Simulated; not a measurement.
## A barrier at the coupled-cluster level

Start structure (GaN$_{2}$H$_{9}$, singlet), relaxed at PBE0-D4/def2-TZVP:

```
12
angstrom
Ga -1.0102 0.6224 -1.2838
H 0.3095 1.5131 -1.2150
H -0.8468 -0.7881 -1.9897
H -2.3877 1.3825 -1.4324
H -0.1171 -0.3287 0.9490
N -1.0727 -0.0059 0.7281
H 1.8337 0.1002 -0.1064
N 1.7945 -0.5990 0.6301
H -1.3220 0.7484 1.3563
H -1.7280 -0.7647 0.8701
H 2.5317 -0.3900 1.2920
H 2.0152 -1.4902 0.2017
```

The step: GaNH₆ ([NH3][GaH3]) + NH₃ → GaN₂H₇ ([NH2][GaH2][NH3]) + H₂; bonds formed: Ga1–N8, H2–H7, H5–N8; dative contacts that become bonds: Ga1–N6; bonds broken: Ga1–H2, H5–N6, H7–N8. Program: an electronic-structure code. Basis: def2-TZVPP and def2-QZVPP. Cores are frozen in the correlated methods. Filled d shells of the heavier atoms are correlated. The def2 sets are not built for correlating such inner shells, so the correlated values are less sure here. Extrapolation: Hartree–Fock as exp(−7.88 √X), correlation as X^−2.97. Energies below are by CCSD(T) at an estimated basis limit (MP2 extrapolated from triple and quadruple zeta, plus CCSD(T) − MP2 in triple zeta).

Q: What are the electronic barrier and the energy of the step, from the start structure to the end structure? (To be estimated.)

A: By the calculation: Barrier 134.3 kJ/mol; step energy 19.0 kJ/mol (uphill); reverse barrier, their difference, 115.3 kJ/mol. Barrier and step energy count from the start structure, the reverse barrier from the end structure.

The saddle point: One imaginary mode of 739i cm⁻¹.
| pair | start (Å) | saddle (Å) | end (Å) |
| --- | --- | --- | --- |
| Ga1–N6 | 2.11 | 1.93 | 1.88 |
| Ga1–N8 | 3.61 | 3.30 | 2.15 |
| H2–H7 | 2.36 | 0.98 | 0.75 |
| H5–N8 | 1.96 | 1.05 | 1.02 |
| Ga1–H2 | 1.59 | 1.79 | 3.95 |
| H5–N6 | 1.03 | 1.82 | 2.51 |
| H7–N8 | 1.02 | 1.36 | 3.12 |

Zero-point energy (harmonic, PBE0-D4): ZPE is 253.0 kJ/mol at the start and 240.1 kJ/mol at the saddle, so the barrier goes from 134.3 to 121.4 kJ/mol.

The T1 diagnostic stays at or below 0.012. The end structure is not quite a true minimum (one mode of 40i cm⁻¹).

The step is the kind of exchange with an N–H group that builds nitride films in atomic layer and chemical vapour deposition.

Labels in which every atom is bracketed show which atoms are joined, not bond orders.

For scale, one of the runs: CCSD(T)/def2-TZVPP, 236 basis functions, launched by `dft run in.yaml --threads 4 --pin off --events-out ev --progress --plain --max-ram 9574MiB`. Time: 110 s of wall clock on 4 CPU threads of an Arm Neoverse V2; the host was shared. Peak host memory: 4.4 GiB.
